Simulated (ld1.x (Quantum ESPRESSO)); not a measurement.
Building the PAW potential for Cr (LDA (PZ), scalar-relativistic).

chromium, PAW, made with ld1.x (Quantum ESPRESSO) 7.5 (LDA (PZ), scalar-relativistic). Core [Ne] 3s2, reference 3p6 3d5 4s1 4p0. Waves: 4s (bound): rcut 2.78, rcutus 3.10 bohr; 4s channel at 1.75 Ry: rcut 2.78, rcutus 3.10 bohr; 3p (bound): rcut 1.46, rcutus 1.58 bohr; 4p (bound, empty): rcut 1.46, rcutus 1.58 bohr; 3d (bound): rcut 0.98, rcutus 1.26 bohr; 3d channel at 1.45 Ry: rcut 0.98, rcutus 1.26 bohr; 4f channel at 0.05 Ry: rcut 3.00, rcutus 3.26 bohr. Local part: all-electron potential smoothed inside 0.98 bohr (lloc = -1). Core correction: Bessel-smoothed model core inside 0.95 bohr. Augmentation charge: BESSEL, radius 1.04 bohr.

All-electron outer shells of the reference configuration (LDA (PZ), scalar-relativistic, ld1.x):

```json
{"shell": "2p", "level (eV)": "-560.31", "outermost node (bohr)": "–", "outermost maximum (bohr)": "0.20"}
{"shell": "3s", "level (eV)": "-73.56", "outermost node (bohr)": "0.36", "outermost maximum (bohr)": "0.78"}
{"shell": "3p", "level (eV)": "-45.35", "outermost node (bohr)": "0.33", "outermost maximum (bohr)": "0.80"}
{"shell": "4s", "level (eV)": "-4.20", "outermost node (bohr)": "1.12", "outermost maximum (bohr)": "2.74"}
{"shell": "3d", "level (eV)": "-3.13", "outermost node (bohr)": "–", "outermost maximum (bohr)": "0.84"}
{"shell": "4p", "level (eV)": "-1.08", "outermost node (bohr)": "1.25", "outermost maximum (bohr)": "3.85"}
```

Q: Is the overlap operator S = 1 + Σ q|β⟩⟨β| positive definite (Bessel basis up to 400 Ry)?

A: No: its lowest eigenvalue is -46.406, in the f channel, so the generalised eigenproblem breaks down once the basis is large enough.

Q: Tests: 3p6 3d5 4s0 4p0; 3p6 3d4 4s0 4p0; 3p6 3d3 4s0 4p0; 3p5 3d5 4s1 4p0; 3p6 3d4 4s2 4p0; 3p6 3d5 4s0.5 4p0; 3p6 3d5.5 4s0.5 4p0. Which has the largest error in its energy relative to the reference configuration, and how large is it?

A: 3p6 3d5 4s0 4p0, with +130 meV (all-electron minus pseudo) on +7.14 eV.

The ghost test of this file was not conclusive. Its overlap operator is not positive definite in a basis up to 400 Ry (lowest eigenvalue s -0.67, p -0.57, f -46.41), so the file is unfit for use: the generalised eigenproblem breaks down once the basis is large enough, and its test numbers describe a broken file.

Time and hardware: the calculation behind this took 2.1 s of wall time on one thread (processor not recorded).
